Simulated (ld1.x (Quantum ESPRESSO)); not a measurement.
Building the PAW potential for titanium (PBE, scalar-relativistic).

```
Element                 : titanium
Generator               : ld1.x (Quantum ESPRESSO) 7.5
Type                    : PAW
Functional              : PBE
Relativity              : scalar-relativistic
Frozen core             : [Ne]
Valence charge          : 12
Reference configuration : 3s2 3p6 3d2 4s2 4p0
Partial waves           : 3s (bound): rcut 1.60, rcutus 1.75 bohr; 4s (bound): rcut 1.60, rcutus 1.75 bohr; 3p (bound): rcut 2.00, rcutus 2.20 bohr; 4p (bound, empty): rcut 2.00, rcutus 2.20 bohr; 3d (bound): rcut 1.96, rcutus 2.08 bohr; 3d channel at 1.45 Ry: rcut 1.96, rcutus 2.08 bohr
Local potential         : all-electron potential smoothed inside 2.80 bohr (lloc = -2)
Core correction         : Bessel-smoothed model core inside 1.35 bohr
Augmentation charge     : PSQ, radius 1.55 bohr
```

Results:

```json
{"Cutoffs needed": "30 Ry and 40 Ry (the cutoffs (Ry, on a coarse ladder) from which the occupation-weighted sum of valence levels, in a spherical-Bessel basis at the reference potential, stays within 10 and 1 mRy of its value at 400 Ry)", "Ghost test": "no extra level below or beside the all-electron valence levels (s, p, d, f tested) (spherical-Bessel basis up to 400 Ry, 20 bohr box)", "Configuration tests": "test run stopped at test 6 of 7 (negative rho), 4 before it not solved; not counted: 3s2 3p6 3d3 4s0 4p0 (solver errors, printed error -1214 eV); 3s2 3p6 3d2 4s0 4p0 (solver errors, printed error -1052 eV); 3s2 3p6 3d1 4s0 4p0 (solver errors, printed error -891 eV); 1 more", "Lowest eigenvalue of the overlap operator": "0.08 (p channel)", "Density cutoff estimated by the generator": "175 Ry"}
```

Generation and tests took about 1.7 s on one core of a shared server CPU.
